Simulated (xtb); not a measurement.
Here is a job for xtb. It puts the radical HC=N–C(CH₃)₃ in an excited sextet state (five unpaired electrons), not in its doublet ground state.
```
$ xtb mol.xyz --gfn 2 --chrg 0 --uhf 5 --json

# file mol.xyz
16

C      0.45442665     1.88359262     0.88517973
N      0.76851373     0.83175148     0.32971994
C     -0.05620880    -0.25569341    -0.12075115
C      0.42485553    -1.51375230     0.61128314
C      0.18373579    -0.40343272    -1.62760514
C     -1.54427029    -0.01227668     0.16022372
H      1.19965353     2.61297469     1.16664007
H      0.26563510    -1.40942486     1.68218002
H     -0.12139352    -2.38426540     0.25782081
H      1.48634683    -1.66779021     0.43333826
H     -0.36583911    -1.25863080    -2.01194923
H     -0.14710987     0.49120267    -2.15031362
H      1.24304071    -0.54740271    -1.82585136
H     -1.70550430     0.11184399     1.22835626
H     -1.87493762     0.89205855    -0.34489642
H     -2.13472114    -0.85345131    -0.19334609
```

Problem. What does this run give for the dipole moment, partial charges in atom order, total energy?

Solution. 
```yaml
dipole_moment: 2.765 D
partial_charges_in_atom_order: C1 -0.09, N2 -0.16, C3 0.06, C4 -0.08, C5 -0.08, C6 -0.07, H7 -0.02, H8 0.06, H9 0.02, H10 0.06, H11 0.02, H12 0.06, H13 0.06, H14 0.06, H15 0.06, H16 0.03
total_energy: -17.922312 Ha
```
